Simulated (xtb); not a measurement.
xtb input:

```bash
xtb mol.xyz --gfn 1 --sp --chrg 0 --uhf 2
```
mol.xyz:
```
1

Ti     0.00000000     0.00000000     0.00000000
```

Q: Which total energy does the run end on?

A: -1.14725 Eh (GFN1-xTB).
